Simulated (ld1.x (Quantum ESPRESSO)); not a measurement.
Configuration tests for hafnium (PAW)

```
Element                 : Hf (Z = 72)
Generator               : ld1.x (Quantum ESPRESSO) 7.5
Type                    : PAW
Functional              : BP86
Relativity              : fully relativistic
Frozen core             : [Kr] 4d10 4f14 5s2
Valence charge          : 10
Reference configuration : 5p6 5d2 6s0 6p0 (charge +2)
Partial waves           : 6s (bound, empty): rcut 2.80, rcutus 2.95 bohr; 6s channel at -0.05 Ry: rcut 2.80, rcutus 2.95 bohr; 5p (bound): rcut 2.15, rcutus 2.60 bohr; 6p (bound, empty): rcut 2.15, rcutus 2.60 bohr; 5d (bound): rcut 1.60, rcutus 1.80 bohr; 5d channel at 2 Ry: rcut 1.60, rcutus 1.80 bohr
Local potential         : all-electron potential smoothed inside 2.20 bohr (lloc = -2)
Core correction         : Bessel-smoothed model core, default radius (core density twice the valence density)
Augmentation charge     : BG, radius 1.75 bohr
```

Open shells are filled in proportion to 2j + 1 (rel_dist='average').

Energies are relative to the spin-unpolarised reference configuration 5p6 5d2 6s0 6p0; without spin polarisation the order of configurations can differ from experiment. Not all tests gave a result: test run stopped at test 7 of 7 (negative rho). The frozen-core shift is the all-electron ΔE with the core orbitals held at their reference shape minus the fully relaxed ΔE.

```tsv
valence configuration	charge	ΔE all-electron (eV)	error AE − PS (meV)	frozen-core shift (meV)
5p6 5d2 6s2 6p0	0	-22.513	+52	+5.6
5p6 5d2 6s1 6p0	+1	-14.359	+10	+2.9
5p6 5d1 6s0 6p0	+3	21.866	-47	+49
5p6 5d2 6s1.5 6p0	+0.5	-19.178	+26	+4.5
5p6 5d2 6s0 6p1	+1	-9.673	+12	+0.8
5p6 5d2.5 6s1.5 6p0	0	-21.254	+8.7	+9.9
```

The ghost test of this file was not conclusive.

Cost: the calculation behind this took 4.6 s of wall time on one thread (processor not recorded).
